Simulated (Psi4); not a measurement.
Ca, singlet; B3LYP/6-31G (Psi4 1.11).

Starting point, a job that works:

The Psi4 input:
```
memory 2 GB

molecule mol {
0 1
  Ca    0.000000    0.000000    0.000000
}

set basis 6-31g
set reference rks

energy('b3lyp')
print_variables()
```

It converges to -677.53625 Eh.

Edit:
```diff
-energy('b3lyp')
+enrgy('b3lyp')
 print_variables()
```

Task: Predict the outcome of the edited job.

Result: The driver's name is misspelt. The program stops before any SCF cycle: `NameError: name 'enrgy' is not defined`.

Edit:
```diff
 0 1
-  Ca    0.000000    0.000000    0.000000
+Ca    0.00000000    0.00000000    0.00000000
+Ca    0.00000000    0.00000000    0.00000000
 }
```

Task: Predict the outcome of the edited job.

Result: The line of atom 1 was pasted twice. The program stops before any SCF cycle: `qcelemental.exceptions.ValidationError: Following atoms are too close: [(0, np.int64(1), np.float64(0.0))]`.
